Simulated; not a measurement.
`BCBS` + `N[SiH](O)F` → `O[SiH](F)NBS` + `BC`  (ligand exchange at a B–C bond)

Gas-phase electronic energies from the program, PBE0-D4/def2-TZVP geometries. CCSD(T)/CBS is the MP2 limit (def2-TZVPP, def2-QZVPP) plus CCSD(T) − MP2 in def2-TZVPP, frozen cores. This one scheme is used for every species. DFT in def2-TZVPP. B3LYP here is the variant with VWN-RPA as its local correlation; programs differ in this. One conformer a species, not always the lowest.

Task: Is it downhill or uphill in electronic energy at CCSD(T)/CBS, and by how much? (An estimate is asked.)

Result: Computed: Downhill: ΔE = -20.9 kcal/mol.

Task: What do these levels give: B3LYP-D4, r2SCAN0-D4, ωB97X-V, B2PLYP, r2SCAN0, HF/def2-TZVPP? (Best estimate.)

Result: The calculation gave: B3LYP-D4 -22.2, r2SCAN0-D4 -21.4, ωB97X-V -21.5, B2PLYP -21.9, r2SCAN0 -21.3, HF/def2-TZVPP -23.9 kcal/mol.

Task: What do rigid-rotor, harmonic-oscillator terms from PBE0-D4/def2-TZVP frequencies (298.15 K, 1 bar) make of the CCSD(T)/CBS value? (Best estimate.)

Result: Computed: ΔZPE = -0.3 kcal/mol, ΔH = -20.9 kcal/mol, ΔS = -3 J/(mol·K), ΔG = -20.7 kcal/mol. Modes under 50 cm⁻¹ make the entropy rough.

Largest T1 diagnostic among the species: 0.014.

At CCSD(T), def2-SVP lies −3.2 kcal/mol from the extrapolated value and def2-TZVPP −0.4 kcal/mol. In def2-TZVPP, CCSD(T) changes the Hartree–Fock value by +2.5 kcal/mol (the triples alone add +0.3 kcal/mol) and MP2 changes it by +2.6 kcal/mol. From BLYP to BHLYP (50 % exact exchange), in def2-TZVPP and without D4, ΔE moves by −1.1 kcal/mol.

Wall-clock times of runs on species here (7 to 11 atoms): PBE0-D4/def2-TZVPP single point (4 runs), 1.3 to 9.6 s each; CCSD(T)/def2-SVP single point (4 runs), 0.81 to 13 s each; MP2/def2-QZVPP single point (2 runs), 24 to 55 s each; PBE0-D4/def2-TZVP vibrational analysis (4 runs), 38 s to 5.5 min each. They ran on 2 to 4 threads of various AMD EPYC and Intel Xeon processors (where recorded). Some hosts were shared, so the times are rough. The program was a development build.
